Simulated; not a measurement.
Values are calculated unless marked as measured or tabulated.
All-electron atom: Gd in [Xe] 4f7 5d1 6s2.

Level of theory: Dirac Kohn-Sham, exchange-only PBE, spin-unpolarised, spherical densities, point nucleus; open shells are shared between the two j in proportion to 2j + 1 (a radial shooting solver on a logarithmic mesh with Libxc functionals).

Energy parts (eV):
total: -306849.06
kinetic: 334761.81
electron-nucleus: -754007.65
Hartree: 119094.52
exchange: -6697.73

Orbitals (lengths in bohr, moments of r in powers of bohr; r(max) is where P^2 peaks; r(90%) holds 90 % of the orbital's charge):
orbital  occ.  eigenvalue (eV)   r(max)  r(90%)      <r^2>      <r>
1s1/2       2        -50052.59  0.01391  0.0396  0.0006547  0.02190
2s1/2       2        -8259.330  0.07916   0.144    0.01021  0.09274
2p1/2       2        -7842.058  0.05981   0.128   0.007417  0.07746
2p3/2       4        -7146.110  0.06564   0.137   0.008651  0.08430
3s1/2       2        -1830.029   0.2245   0.358    0.06815   0.2440
3p1/2       2        -1649.351   0.2117   0.351    0.06349   0.2336
3p3/2       4        -1506.601   0.2240   0.369    0.07056   0.2467
3d3/2       4        -1194.857   0.1780   0.341    0.05634   0.2187
3d5/2       6        -1163.756   0.1815   0.347    0.05831   0.2228
4s1/2       2        -367.6895   0.5159   0.794     0.3451   0.5528
4p1/2       2        -297.3759   0.5202   0.822     0.3631   0.5647
4p3/2       4        -265.5817   0.5464   0.864     0.4018   0.5942
4d3/2       4        -149.8106   0.5541   0.947     0.4607   0.6300
4d5/2       6        -144.0626   0.5626   0.962     0.4759   0.6405
4f5/2       3          -8.0781   0.5642    1.48     0.9803   0.8617
4f7/2       4          -7.3240   0.5691    1.50      1.015   0.8750
5s1/2       2         -48.6855    1.196    1.92      2.003    1.334
5p1/2       2         -29.3734    1.303    2.20      2.552    1.498
5p3/2       4         -25.0338    1.380    2.35      2.899    1.596
5d3/2     0.4          -1.9636    1.955    4.81      10.53    2.887
5d5/2     0.6          -1.7101    2.012    5.06      11.59    3.019
6s1/2       2          -3.5181    3.390    6.12      19.17    4.087
6p1/2       0          -1.0771    4.592    9.28      41.87    5.969
6p3/2       0          -0.8897    5.015    10.0      49.16    6.474

The highest occupied level is 5d5/2 at -1.710 eV. For comparison, the ionisation energy in NIST's Atomic Spectra Database is 6.150 eV (measured). In exact Kohn-Sham theory the highest level is minus the ionisation energy, but local and semilocal functionals leave it too shallow, through self-interaction and a potential that decays too fast; potentials with the right tail come closer.

Beside tabulated values, note that spin-unpolarised runs miss the spin-polarisation part of the exchange energy of open shells.

Timing: the run behind this took 0.18 s of wall time on one thread (processor not recorded).
